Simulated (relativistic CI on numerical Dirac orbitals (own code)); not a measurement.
**Ts115+: computed level list**

Computed by Dirac-Coulomb-Breit CI, separate exchange-only KLI orbitals for each configuration, model QED (radiative potential, 1s self-energy scaled to tabulated hydrogen-like ionisation energies up to Z = 110 and extrapolated), unscaled Slater integrals (own radial code, finite nucleus).

CI space: 1s2, 1s 2s, 1s 2p, 1s 3s, 1s 3p, 1s 3d, 1s 4s, 1s 4p, 1s 4d, 1s 4f, 1s 5s, 1s 5p, 1s 5d, 1s 5f, 1s 5g, 1s 6s, 1s 6p, 1s 6d, 2s2. Levels of other configurations are missing.

```
No.  Configuration  Term  J  E (eV)    %  Landé g  Lifetime (s)
  1            1s2    1S  0       0  100                       
  2          1s 2p   3P°  1  173675   67    0.939      1.24e-17
  3          1s 2s    3S  1  173853  100    1.609      4.65e-16
  4          1s 2p   3P°  0  174041  100                       
  5          1s 2s    1S  0  174426  100                       
  6          1s 2p   3P°  2  189428  100    1.270      2.99e-16
  7          1s 2p   1P°  1  189507   67    1.198      8.61e-18
  8          1s 3p   3P°  1  211079   67    0.988      4.48e-17
  9          1s 3s    3S  1  211144  100    1.657      2.13e-16
 10          1s 3p   3P°  0  211166  100               1.21e-16
 11          1s 3s    1S  0  211291  100               2.65e-16
 12          1s 3d    3D  2  215765   60    0.910      6.28e-17
 13          1s 3p   3P°  2  215766  100    1.311      4.11e-16
 14          1s 3d    3D  1  215782  100    0.598      6.63e-17
 15          1s 3p   1P°  1  215793   67    1.266      2.68e-17
 16          1s 3d    3D  3  216694  100    1.195      8.55e-17
 17          1s 3d    1D  2  216703   60    1.122      8.05e-17
 18          1s 4p   3P°  1  223382   67    1.004      1.08e-16
 19          1s 4s    3S  1  223409  100    1.673      3.70e-16
 20          1s 4p   3P°  0  223415  100               2.23e-16
 21          1s 4s    1S  0  223467  100               4.33e-16
 22          1s 4p   3P°  2  225306  100    1.326      6.72e-16
 23          1s 4d    3D  2  225306   60    0.925      1.40e-16
 24          1s 4d    3D  1  225314  100    0.623      1.49e-16
 25          1s 4p   1P°  1  225318   67    1.291      6.16e-17
 26          1s 4f   3F°  3  225704   57    0.924      3.49e-16
 27          1s 4d    3D  3  225704  100    1.211      1.96e-16
 28          1s 4f   3F°  2  225706  100    0.742      3.49e-16
 29          1s 4d    1D  2  225708   60    1.143      1.80e-16
 30          1s 4f   3F°  4  225886  100    1.153      3.82e-16
 31          1s 4f   1F°  3  225887   57    1.088      3.82e-16
 32          1s 5p   3P°  1  228770   67    1.011      2.15e-16
 33          1s 5s    3S  1  228784  100    1.680      6.47e-16
 34          1s 5p   3P°  0  228786  100               3.99e-16
 35          1s 5s    1S  0  228812  100               7.38e-16
 36          1s 5p   3P°  2  229731  100    1.333      1.10e-15
 37          1s 5d    3D  2  229731   60    0.932      2.66e-16
 38          1s 5d    3D  1  229735  100    0.634      2.85e-16
 39          1s 5p   1P°  1  229737   67    1.302      1.19e-16
 40          1s 5f   3F°  3  229935   57    0.931      6.57e-16
 41          1s 5d    3D  3  229935  100    1.218      3.74e-16
 42          1s 5f   3F°  2  229936  100    0.752      6.57e-16
 43          1s 5d    1D  2  229937   60    1.153      3.42e-16
 44          1s 5g    3G  4  230029   55    0.937      1.21e-15
 45          1s 5f   3F°  4  230029  100    1.160      7.23e-16
```

Energies count from the lowest computed level; ° marks odd parity; lifetimes are radiative, by E1, M1, E2, M2 decay to levels of this space only; some are left blank where a channel outside the calculation adds to the decay or the decay crosses a small, uncertain gap.

The mean weight of the leading LS term, summed over parents, in these 45 levels is 85 %, and that of the leading jj configuration (from the same eigenvectors) 100 %, so jj coupling describes them better and the LS labels are nominal.

At this charge energies of transitions that change n are usually good to better than 1 %, and those within a shell (Δn = 0) to a few per cent.

LS names give the leading component of a level, which can be under half, so a name can repeat, a term be missing and a line seem to break the LS rules.

Time and hardware: a run of the calculation behind this took 1.7 s (wall time) on one thread (processor not recorded).
